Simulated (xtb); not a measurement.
xtb input:

```bash
xtb mol.xyz --gfn 2 --sp --chrg 0 --uhf 0
```
mol.xyz:
```
2

Be    -0.00000000    -0.00000000    -1.30998949
Be     0.00000000     0.00000000     1.30998949
```

Which total energy does the run end on?

-1.14385 Eh (GFN2-xTB).
